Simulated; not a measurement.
Relaxation path of [B5]− (start arrangement: planar ring). Method: B3LYP (VWN5)-D3(BJ)/def2-TZVPD, restricted.

```xyz
5

B      1.4907     0.0000     0.0000
B      0.4607     1.4178     0.0000
B     -1.2060     0.8762     0.0000
B     -1.2060    -0.8762     0.0000
B      0.4607    -1.4178     0.0000
```
Charge -1, spin multiplicity 1.

Energy above the end point at the optimiser's evaluations (trial steps that it rejected included):

| evaluation | kcal/mol |
|---|---|
| 1 | 110.67 |
| 2 | 65.71 |
| 3 | 41.25 |
| 4 | 17.20 |
| 5 | 3.31 |
| 6 | 0.19 |
| 7 | 0.01 |
| 8 | 0.00 |

Distances along the way (Å):

```tsv
evaluation	B1–B3	B1–B4
1	2.84	2.84
2	2.51	2.51
3	2.21	2.21
5	1.71	1.71
6	1.71	1.71
8	1.73	1.73
```

Outcome: the atoms rearrange to a network that is planar, 7 bonds (2 B with 2 neighbours, 2 B with 3 neighbours, 1 B with 4 neighbours); minimum (C2v). The multiplicity was held at 1; other spin states were not compared, and one may lie lower.
